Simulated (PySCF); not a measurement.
## Electric properties by functional and basis

Species: C2H9AsOSi2.
Atom-mapped SMILES: `[CH2:1]=[CH:2][Si@@H:3]([AsH2:4])[O:5][SiH3:6]` (hydrogens: H7, H8 on C1; H9 on C2; H10 on Si3; H11, H12 on As4; H13, H14, H15 on Si6)

PySCF, dipoles from the SCF density, polarisabilities from static response with core orbitals frozen. The structure is a single PBE0-D3(BJ)/def2-SVP conformer in the gas phase; no vibrational or solvent corrections. Relativistic effects, spin–orbit coupling among them, are left out although an element past zinc is present.

The anisotropy is √(½[(α1 − α2)² + (α2 − α3)² + (α3 − α1)²]).

```
              level  μ (D)  α (au)  anisotropy (au)
      LDA/def2-SVPD  1.120  120.50            28.93
      PBE/def2-SVPD  1.097  118.38            28.66
    B3LYP/def2-SVPD  1.134  114.75            26.60
     PBE0/def2-SVPD  1.145  114.05            26.47
BHandHLYP/def2-SVPD  1.183  110.70            24.80
  wB97X-D/def2-SVPD  1.168  113.37            25.66
       HF/def2-SVPD  1.295  106.91            23.03
```

The dipole runs from 1.10 D (PBE/def2-SVPD) to 1.30 D (HF/def2-SVPD). In one basis (def2-SVPD) the functionals order the polarisability from HF (lowest) to LDA (highest), a spread of 13%.

Wall time of the runs with 15 atoms in the input: TDDFT HF/def2-SVPD, 77 s; TDDFT wB97X-D/def2-SVPD, 3.5 min; TDDFT BHandHLYP/def2-SVPD, 3.5 min; TDDFT LDA/def2-SVPD, 4.5 min; TDDFT B3LYP/def2-SVPD, 5 min; TDDFT PBE0/def2-SVPD, 5.5 min; TDDFT PBE/def2-SVPD, 6.3 min. They ran on one thread (processor not recorded). The times give a sense of scale, and aren't a controlled comparison.
